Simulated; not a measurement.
Species: the hassium ion Hs+. Configuration: [Rn] 5f14 6d5 7s2.

All-electron calculation, non-relativistic Kohn-Sham, PBE, spin-polarised, spherical densities, point nucleus; open shells are filled with parallel spins first (spin-orbit coupling, left out, can overturn this in heavy ions); relativity is left out, which matters for an element this heavy. Program: a radial shooting solver on a logarithmic mesh with Libxc functionals.

Energy parts (hartree):
part                       energy
total                 -37558.8341
kinetic                37552.4787
electron-nucleus      -89034.7439
Hartree                14489.6776
exchange-correlation    -566.2466

Orbitals (lengths in bohr, moments of r in powers of bohr; r(max) is where P^2 peaks):
| orbital | occ. | eigenvalue (hartree) | r(max) | <r> | <r^4> | <1/r> |
|---|---|---|---|---|---|---|
| 1s up | 1 | -5150.839 | 0.009292 | 0.01399 | 1.716e-07 | 107.4 |
| 1s down | 1 | -5150.839 | 0.009292 | 0.01399 | 1.716e-07 | 107.4 |
| 2s up | 1 | -923.3093 | 0.05006 | 0.05819 | 0.00002616 | 25.65 |
| 2s down | 1 | -923.3023 | 0.05006 | 0.05819 | 0.00002616 | 25.65 |
| 2p up | 3 | -898.0940 | 0.03866 | 0.04898 | 0.00001607 | 25.71 |
| 2p down | 3 | -898.0886 | 0.03866 | 0.04898 | 0.00001607 | 25.71 |
| 3s up | 1 | -245.7260 | 0.1340 | 0.1431 | 0.0008005 | 10.25 |
| 3s down | 1 | -245.7234 | 0.1340 | 0.1431 | 0.0008005 | 10.25 |
| 3p up | 3 | -232.9417 | 0.1251 | 0.1352 | 0.0006832 | 10.22 |
| 3p down | 3 | -232.9393 | 0.1251 | 0.1352 | 0.0006832 | 10.22 |
| 3d up | 5 | -209.0436 | 0.09683 | 0.1164 | 0.0004215 | 10.19 |
| 3d down | 5 | -209.0395 | 0.09683 | 0.1164 | 0.0004215 | 10.19 |
| 4s up | 1 | -67.89617 | 0.2862 | 0.2970 | 0.01378 | 4.792 |
| 4s down | 1 | -67.89232 | 0.2862 | 0.2970 | 0.01377 | 4.792 |
| 4p up | 3 | -61.65881 | 0.2817 | 0.2941 | 0.01370 | 4.725 |
| 4p down | 3 | -61.65459 | 0.2817 | 0.2941 | 0.01370 | 4.725 |
| 4d up | 5 | -49.94149 | 0.2676 | 0.2857 | 0.01311 | 4.598 |
| 4d down | 5 | -49.93623 | 0.2676 | 0.2857 | 0.01311 | 4.598 |
| 4f up | 7 | -33.45347 | 0.2203 | 0.2646 | 0.01087 | 4.413 |
| 4f down | 7 | -33.44848 | 0.2203 | 0.2646 | 0.01087 | 4.413 |
| 5s up | 1 | -16.14830 | 0.5646 | 0.5867 | 0.2043 | 2.338 |
| 5s down | 1 | -16.13891 | 0.5646 | 0.5868 | 0.2042 | 2.337 |
| 5p up | 3 | -13.47643 | 0.5745 | 0.6026 | 0.2328 | 2.253 |
| 5p down | 3 | -13.46716 | 0.5746 | 0.6026 | 0.2325 | 2.253 |
| 5d up | 5 | -8.65051 | 0.5964 | 0.6420 | 0.3197 | 2.070 |
| 5d down | 5 | -8.64044 | 0.5965 | 0.6417 | 0.3182 | 2.071 |
| 5f up | 7 | -2.60836 | 0.6489 | 0.7639 | 0.7953 | 1.697 |
| 5f down | 7 | -2.58898 | 0.6487 | 0.7597 | 0.7674 | 1.703 |
| 6s up | 1 | -2.75686 | 1.169 | 1.270 | 4.573 | 1.020 |
| 6s down | 1 | -2.66742 | 1.162 | 1.260 | 4.452 | 1.031 |
| 6p up | 3 | -1.93383 | 1.253 | 1.391 | 6.838 | 0.9247 |
| 6p down | 3 | -1.83198 | 1.243 | 1.381 | 6.728 | 0.9346 |
| 6d up | 5 | -0.69279 | 1.533 | 1.838 | 24.69 | 0.6925 |
| 6d down | 0 | -0.58166 | 1.524 | 1.881 | 29.12 | 0.6837 |
| 7s up | 1 | -0.44187 | 2.814 | 3.182 | 189.4 | 0.3917 |
| 7s down | 1 | -0.39602 | 2.937 | 3.348 | 234.7 | 0.3685 |

The highest occupied level is 7s down at -10.776 eV. The configuration is held as typed, so some empty levels lie below it. Spin moment in Bohr magnetons: 5. The electron density at the nucleus is 9.141e+05 e/bohr^3. Summed over all electrons, <r^2> = 80.28 bohr^2, which gives a Langevin (diamagnetic) susceptibility term of -63.6 x 10^-6 cm^3/mol. Virial ratio -V/T = 2.00017. The spin density at the nucleus is -0.945 e/bohr^3 (1s -0.037, 2s -0.155, 3s -0.214, 4s 0.003, 5s 0.532, 6s -5.195, 7s 4.122).

The run behind this took 0.32 s of wall time on one thread (processor not recorded).
